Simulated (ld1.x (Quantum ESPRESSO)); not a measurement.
LDA (PZ) TM dataset for Ta (Z = 73), scalar-relativistic all-electron reference.

The input file (ld1.x (Quantum ESPRESSO) 7.5):

```
&input
   title='Ta', zed=73., rel=1, dft='PZ', iswitch=3,
   config='[Xe] 4f14 5d3 6s1 6p1',
   nld=3, rlderiv=2.15, eminld=-7.0, emaxld=5.0, deld=0.02
 /
 &inputp
   pseudotype=2, tm=.true., lloc=-1, rcloc=1.00,
   nlcc=.false.,
   file_pseudopw='Ta.UPF', file_wfcaegen='ae.wfc', file_wfcncgen='nc.wfc', file_beta='beta', file_chi='chi'
 /
3
5S  1  0   2.00   0.00  1.15  1.15  0.0
5P  2  1   6.00   0.00  1.95  1.95  0.0
5D  3  2   3.00   0.00  1.95  1.95  0.0
 &test
   configts(1)='5s2 5p6 5d3 6s1 6p1'
 /
```

Command:

```bash
ld1.x < Ta.in > Ta.out
```

Output (shortened: banner, matrices, multipoles, cross overlaps and the repeated all-electron block are left out):

```
[... start of the log left out ...]

      Wfc   5S  rcut= 1.144  Using Troullier-Martins method

      Wfc   5P  rcut= 1.934  Using Troullier-Martins method

      Wfc   5D  rcut= 1.934  Using Troullier-Martins method

       Warning: n=2, l=0 expected 1 nodes, found 2
       Setting wfc to zero for this iteration
       (This warning will only be printed once per wavefunction)

     ------------------- End of pseudopotential generation -------------------

     Computing logarithmic derivative in   2.15074

       Warning: n=2, l=1 expected 0 nodes, found 1
       Setting wfc to zero for this iteration
       (This warning will only be printed once per wavefunction)

       Warning: n=3, l=2 expected 0 nodes, found 1
       Setting wfc to zero for this iteration
       (This warning will only be printed once per wavefunction)

       Warning: n=1, l=0 expected 0 nodes, found 2
       Setting wfc to zero for this iteration
       (This warning will only be printed once per wavefunction)

     [... 2 repeated lines left out ...]
       (This warning will only be printed once per wavefunction)

 %%%%%%%%%%%%%%%%%%%%%%%%%%%%%%%%%%%%%%%%%%%%%%%%%%%%%%%%%%%%%%%%%%%%%%%%%%%%%%
     Error in routine run_pseudo (1):
     Errors in PS-KS equation
 %%%%%%%%%%%%%%%%%%%%%%%%%%%%%%%%%%%%%%%%%%%%%%%%%%%%%%%%%%%%%%%%%%%%%%%%%%%%%%

     stopping ...
```

The run stopped because the pseudo-atom solver did not find the valence states with the expected number of nodes, which is the usual sign of a ghost state.

The run took about 1.3 s on one core of a shared server CPU.
